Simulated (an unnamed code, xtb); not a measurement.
One start relaxed at several levels (xtb for GFN2-xTB, else the unnamed code in def2-TZVP; the unnamed code runs restricted): C3H10Si (intended: SMILES CC[SiH2]C), H11 moved onto C4.

```xyz
14

C     -0.7359     0.9486    -1.2869
C      0.0082     1.3571    -0.0222
Si     1.0868    -0.0388     0.6128
C      0.0286    -1.4846     1.1394
H     -1.3419     1.8043    -1.6518
H     -1.4185     0.0979    -1.0781
H     -0.0170     0.6591    -2.0829
H      0.6537     2.2337    -0.2402
H     -0.7212     1.6370     0.7668
H      2.0152    -0.4664    -0.4440
H      0.9821    -1.4332     0.5542
H     -0.7008    -1.1491     1.9049
H      0.6756    -2.2775     1.5673
H     -0.5151    -1.8881     0.2609
```
Charge 0, spin multiplicity 1.

Bonds are judged by distance (1.2 times the sum of covalent radii, 1.32 for bridging hydrogen, 1.5 where pieces are held stiffly; atoms across a flat four-ring of two O, N, S or halogen bridges, and doubly bridged s-block atoms, are not joined).

| level | first stationary point | lowering from it (kcal/mol) | final structure | point group | C–C bonds (Å) | C–Si bonds (Å) | C–H bonds (Å) | lowest mode (cm⁻¹) | rough cost (core-s, shared machine) |
|---|---|---|---|---|---|---|---|---|---|
| GFN2-xTB | minimum of the loosely bound pieces | 0.0 | complex of C2H6Si + CH4 (closest contact H···H 2.8 Å), C.CC[SiH] | C1 | 1.527 | 1.925 | 1.082 to 1.096 | 27 | - |
| PBE | minimum of the loosely bound pieces | 0.0 | complex of C2H6Si + CH4 (closest contact H···H 2.2 Å), C.CC[SiH] | C1 | 1.531 | 1.913 | 1.095 to 1.118 | 66 | 400 |
| B3LYP (VWN5) | minimum of the loosely bound pieces | 0.0 | [?] | C1 | [?] | [?] | [?] | 27 | 700 |

**Question.** Estimate the withheld B3LYP (VWN5) entries.

**Answer.** 
- B3LYP (VWN5), final structure: complex of C2H6Si + CH4 (closest contact H···H 2.7 Å), C.CC[SiH]
- B3LYP (VWN5), C–C bonds (Å): 1.532
- B3LYP (VWN5), C–Si bonds (Å): 1.904
- B3LYP (VWN5), C–H bonds (Å): 1.089 to 1.110

Distances between the pieces and their soft modes are only loosely converged.
GFN2-xTB: Another start of this set ends 41.8 kcal/mol lower at this level (the intended structure, SMILES CC[SiH2]C; C1).
PBE: Another start of this set ends 50.1 kcal/mol lower at this level (the intended structure, SMILES CC[SiH2]C; C1).
B3LYP (VWN5): Another start of this set ends 49.6 kcal/mol lower at this level (the intended structure, SMILES CC[SiH2]C; C1).
